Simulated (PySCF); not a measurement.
B(F)(Cl)2(NH3) (BCl2FH3N), SMILES FB(Cl)Cl.N (of its parts, which are bonded in the computed structure), neutral, multiplicity 1. Geometry: PBE-D3(BJ)/def2-SVP.

Level of theory: PySCF with PBE-D3(BJ)/def2-SVP.

Harmonic wavenumbers (cm⁻¹): 131, 206, 226, 296, 338, 367, 504, 672, 717, 829, 947, 1172, 1263, 1538, 1550, 3350, 3473, 3492. Rotational constants (GHz): 3.480, 2.221, 1.926; symmetry number 1.

Task: Work out the zero-point energy and the ideal-gas rigid-rotor harmonic-oscillator thermochemistry at 298.15 K and 1 atm.

Result: ZPE = ½ Σ hcν = ½ × 21071 cm⁻¹ = 30.12 kcal/mol. H − E(el) = 34.69 kcal/mol. Entropy in cal/(mol K): translation 40.20, rotation 27.47, vibration 12.35, total 80.02. G − E(el) = 10.83 kcal/mol. Cp = 22.81 cal/(mol K). Modes under 150 cm⁻¹ make the vibrational entropy uncertain.
